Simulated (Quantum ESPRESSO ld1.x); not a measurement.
All-electron atom: Am+ in [Rn] 5f7 7s1. Calculated with ld1.x of Quantum ESPRESSO 7.5: Dirac Kohn-Sham, PBEsol, spin-unpolarised, spherical densities, point nucleus; open shells fill j = l - 1/2 first.

X-ray form factor f0, the Fourier transform of the density (f0(0) = 94):

sin(theta)/lambda (1/angstrom),f0 (electrons)
0.05,92.716
0.1,89.403
0.15,85.047
0.2,80.345
0.25,75.676
0.3,71.256
0.4,63.510
0.5,57.163
0.6,51.861
0.8,43.386
1,36.941
1.25,30.713
1.5,25.728
2,18.663

Timing: the calculation behind this needed 1.1 s on one thread (processor not recorded).
